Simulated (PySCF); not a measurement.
Isomers of C8H13ClO.

All values: PBE0/pcSseg-1 (PySCF) at GFN2-xTB geometries, gas phase, one conformer each.

Question: Rank by dipole moment, lowest first.
A. `[CH2:1]=[CH:2][C@@H:3]([CH3:4])[C:5]([CH3:6])([CH3:7])[C:8](=[O:9])[Cl:10]` with C1–C2–C3–C4 131°, C2–C3–C5–C6 64°, C3–C5–C8–O9 123°
B. `[CH3:1][C@@H:2]1[C@@H:3]([C:4](=[O:5])[Cl:6])[CH2:7][CH2:8][C@@H:9]1[CH3:10]` with C2–C3–C4–O5 92°, C1–C2–C3–C4 92°, C2–C3–C7–C8 -4°, C3–C7–C8–C9 28°, C7–C8–C9–C10 80°
C. `[CH3:1][C@@H:2]1[CH2:3]/[C:4](=[CH:5]\[Cl:6])[CH2:7][CH2:8][CH2:9][O:10]1` with C1–C2–C3–C4 166°, C2–C3–C4–C5 -88°, C3–C4–C7–C8 -38°, C4–C7–C8–C9 -39°

Answer: C (1.78 D), A (3.05 D), B (3.34 D).

Question: Rank by HOMO energy, lowest first.
A. `[CH3:1]/[CH:2]=[C:3](\[C:4](=[O:5])[Cl:6])[C:7]([CH3:8])([CH3:9])[CH3:10]` with C2–C3–C4–O5 -113°
B. `[CH2:1]=[CH:2][C@@H:3]([C:4](=[O:5])[Cl:6])[C@H:7]([CH3:8])[CH2:9][CH3:10]` with C1–C2–C3–C4 97°, C2–C3–C4–O5 -109°, C2–C3–C7–C8 -169°, C3–C7–C9–C10 -75°
C. `[CH3:1][C@@H:2]1[CH2:3]/[C:4](=[CH:5]\[Cl:6])[CH2:7][CH2:8][CH2:9][O:10]1` with C1–C2–C3–C4 166°, C2–C3–C4–C5 -88°, C3–C4–C7–C8 -38°, C4–C7–C8–C9 -39°
D. `[CH3:1][CH:2]([CH3:3])[C@H:4]1[CH2:5][C@@H:6]([C:7](=[O:8])[Cl:9])[CH2:10]1` with C1–C2–C4–C5 67°, C5–C6–C7–O8 3°, C2–C4–C5–C6 131°, C4–C5–C6–C7 -126°, C5–C6–C10–C4 10°, C2–C4–C10–C6 -130°
E. `[CH3:1][CH2:2][O:3]/[CH:4]=[C:5]1\[CH2:6][CH2:7][C@H:8]([Cl:9])[CH2:10]1` with C1–C2–O3–C4 -174°, C2–O3–C4–C5 -178°, C4–C5–C6–C7 -169°, C5–C6–C7–C8 -31°, C6–C7–C8–Cl9 162°, C7–C8–C10–C5 -33°
F. `[CH2:1]=[CH:2][C@@H:3]([CH2:4][CH:5]([CH3:6])[CH3:7])[C:8](=[O:9])[Cl:10]` with C1–C2–C3–C4 121°, C2–C3–C4–C5 175°, C3–C4–C5–C6 61°, C2–C3–C8–O9 114°

Answer: D (-8.35 eV), F (-7.90 eV), B (-7.75 eV), A (-7.54 eV), C (-6.92 eV), E (-6.12 eV).

Question: Rank by HOMO–LUMO gap, highest first.
A. `[CH3:1][C@@H:2]1[CH2:3][CH2:4][CH2:5][C@:6]1([CH3:7])[C:8](=[O:9])[Cl:10]` with C5–C6–C8–O9 -27°, C1–C2–C3–C4 -160°, C2–C3–C4–C5 15°, C3–C4–C5–C6 10°, C4–C5–C6–C7 -151°
B. `[CH2:1]=[CH:2][C@@H:3]([CH2:4][CH:5]([CH3:6])[CH3:7])[C:8](=[O:9])[Cl:10]` with C1–C2–C3–C4 121°, C2–C3–C4–C5 175°, C3–C4–C5–C6 61°, C2–C3–C8–O9 114°
C. `[CH3:1][CH2:2][C:3]1([C:4](=[O:5])[Cl:6])[CH2:7][CH2:8][CH2:9][CH2:10]1` with C1–C2–C3–C4 58°, C2–C3–C4–O5 -121°, C2–C3–C7–C8 108°, C3–C7–C8–C9 35°, C7–C8–C9–C10 -43°, C8–C9–C10–C3 35°
D. `[CH2:1]=[CH:2][C@@H:3]([C:4](=[O:5])[Cl:6])[C@H:7]([CH3:8])[CH2:9][CH3:10]` with C1–C2–C3–C4 97°, C2–C3–C4–O5 -109°, C2–C3–C7–C8 -169°, C3–C7–C9–C10 -75°
E. `[CH3:1][C@@H:2]1[CH2:3]/[C:4](=[CH:5]\[Cl:6])[CH2:7][CH2:8][CH2:9][O:10]1` with C1–C2–C3–C4 166°, C2–C3–C4–C5 -88°, C3–C4–C7–C8 -38°, C4–C7–C8–C9 -39°
F. `[CH3:1]/[CH:2]=[C:3](\[C:4](=[O:5])[Cl:6])[C:7]([CH3:8])([CH3:9])[CH3:10]` with C2–C3–C4–O5 -113°

Answer: C (7.42 eV), A (7.28 eV), E (6.96 eV), B (6.75 eV), D (6.61 eV), F (6.22 eV).

All values together:

| SMILES | μ (D) | HOMO (eV) | LUMO (eV) | lowest IAO charge (e) | highest IAO charge (e) | lowest Hirshfeld charge (e) | highest Hirshfeld charge (e) |
| --- | --- | --- | --- | --- | --- | --- | --- |
| C[C@@H]1C/C(=C\Cl)CCCO1 | 1.78 | -6.92 | 0.04 | -0.422 (C) | +0.163 (H) | -0.139 (O) | +0.049 (C/H) |
| C[C@@H]1[C@@H](C(=O)Cl)CC[C@@H]1C | 3.34 | -8.38 | -0.87 | -0.422 (C) | +0.374 (C) | -0.196 (O) | +0.191 (C) |
| CCO/C=C1\CC[C@H](Cl)C1 | 3.21 | -6.12 | 0.40 | -0.423 (C) | +0.154 (H) | -0.120 (C) | +0.049 (H) |
| C=C[C@@H](CC(C)C)C(=O)Cl | 2.96 | -7.90 | -1.15 | -0.421 (C) | +0.369 (C) | -0.198 (O) | +0.191 (C) |
| CC[C@@H]1CCC[C@@H]1C(=O)Cl | 3.05 | -8.31 | -1.02 | -0.419 (C) | +0.369 (C) | -0.180 (O) | +0.197 (C) |
| C/C=C(\C(=O)Cl)C(C)(C)C | 3.16 | -7.54 | -1.33 | -0.427 (C) | +0.368 (C) | -0.179 (O) | +0.196 (C) |
| C=C[C@@H](C(=O)Cl)[C@H](C)CC | 3.19 | -7.75 | -1.15 | -0.421 (C) | +0.372 (C) | -0.201 (O) | +0.189 (C) |
| C=C[C@@H](C)C(C)(C)C(=O)Cl | 3.05 | -7.85 | -0.97 | -0.420 (C) | +0.364 (C) | -0.188 (O) | +0.194 (C) |
| CCC1(C(=O)Cl)CCCC1 | 3.17 | -8.26 | -0.83 | -0.422 (C) | +0.367 (C) | -0.190 (O) | +0.194 (C) |
| C=C[C@@](C)(CCC)C(=O)Cl | 3.00 | -7.83 | -1.14 | -0.415 (C) | +0.363 (C) | -0.189 (O) | +0.192 (C) |
| CC(C)[C@H]1C[C@@H](C(=O)Cl)C1 | 3.30 | -8.35 | -0.93 | -0.418 (C) | +0.372 (C) | -0.196 (O) | +0.188 (C) |
| C[C@@H]1CCC[C@]1(C)C(=O)Cl | 3.09 | -8.22 | -0.95 | -0.422 (C) | +0.361 (C) | -0.182 (O) | +0.195 (C) |

Conformers: `[CH3:1][C@@H:2]1[CH2:3]/[C:4](=[CH:5]\[Cl:6])[CH2:7][CH2:8][CH2:9][O:10]1` with C1–C2–C3–C4 166°, C2–C3–C4–C5 -88°, C3–C4–C7–C8 -38°, C4–C7–C8–C9 -39°; `[CH3:1][C@@H:2]1[C@@H:3]([C:4](=[O:5])[Cl:6])[CH2:7][CH2:8][C@@H:9]1[CH3:10]` with C2–C3–C4–O5 92°, C1–C2–C3–C4 92°, C2–C3–C7–C8 -4°, C3–C7–C8–C9 28°, C7–C8–C9–C10 80°; `[CH3:1][CH2:2][O:3]/[CH:4]=[C:5]1\[CH2:6][CH2:7][C@H:8]([Cl:9])[CH2:10]1` with C1–C2–O3–C4 -174°, C2–O3–C4–C5 -178°, C4–C5–C6–C7 -169°, C5–C6–C7–C8 -31°, C6–C7–C8–Cl9 162°, C7–C8–C10–C5 -33°; `[CH2:1]=[CH:2][C@@H:3]([CH2:4][CH:5]([CH3:6])[CH3:7])[C:8](=[O:9])[Cl:10]` with C1–C2–C3–C4 121°, C2–C3–C4–C5 175°, C3–C4–C5–C6 61°, C2–C3–C8–O9 114°; `[CH3:1][CH2:2][C@@H:3]1[CH2:4][CH2:5][CH2:6][C@@H:7]1[C:8](=[O:9])[Cl:10]` with C1–C2–C3–C4 -173°, C6–C7–C8–O9 -42°, C2–C3–C4–C5 -158°, C3–C4–C5–C6 11°, C4–C5–C6–C7 15°, C5–C6–C7–C8 83°; `[CH3:1]/[CH:2]=[C:3](\[C:4](=[O:5])[Cl:6])[C:7]([CH3:8])([CH3:9])[CH3:10]` with C2–C3–C4–O5 -113°; `[CH2:1]=[CH:2][C@@H:3]([C:4](=[O:5])[Cl:6])[C@H:7]([CH3:8])[CH2:9][CH3:10]` with C1–C2–C3–C4 97°, C2–C3–C4–O5 -109°, C2–C3–C7–C8 -169°, C3–C7–C9–C10 -75°; `[CH2:1]=[CH:2][C@@H:3]([CH3:4])[C:5]([CH3:6])([CH3:7])[C:8](=[O:9])[Cl:10]` with C1–C2–C3–C4 131°, C2–C3–C5–C6 64°, C3–C5–C8–O9 123°; `[CH3:1][CH2:2][C:3]1([C:4](=[O:5])[Cl:6])[CH2:7][CH2:8][CH2:9][CH2:10]1` with C1–C2–C3–C4 58°, C2–C3–C4–O5 -121°, C2–C3–C7–C8 108°, C3–C7–C8–C9 35°, C7–C8–C9–C10 -43°, C8–C9–C10–C3 35°; `[CH2:1]=[CH:2][C@@:3]([CH3:4])([CH2:5][CH2:6][CH3:7])[C:8](=[O:9])[Cl:10]` with C1–C2–C3–C4 -122°, C2–C3–C5–C6 175°, C3–C5–C6–C7 -175°, C2–C3–C8–O9 115°; `[CH3:1][CH:2]([CH3:3])[C@H:4]1[CH2:5][C@@H:6]([C:7](=[O:8])[Cl:9])[CH2:10]1` with C1–C2–C4–C5 67°, C5–C6–C7–O8 3°, C2–C4–C5–C6 131°, C4–C5–C6–C7 -126°, C5–C6–C10–C4 10°, C2–C4–C10–C6 -130°; `[CH3:1][C@@H:2]1[CH2:3][CH2:4][CH2:5][C@:6]1([CH3:7])[C:8](=[O:9])[Cl:10]` with C5–C6–C8–O9 -27°, C1–C2–C3–C4 -160°, C2–C3–C4–C5 15°, C3–C4–C5–C6 10°, C4–C5–C6–C7 -151°.

Timing: 12 timed runs behind this (PBE0/pcSseg-1 NMR shielding; inputs of 23 atoms) needed 57 s to 3.5 min of wall time each (median 2.3 min), on one thread of various Arm Neoverse processors (where recorded). Some hosts were shared, so the times are rough.
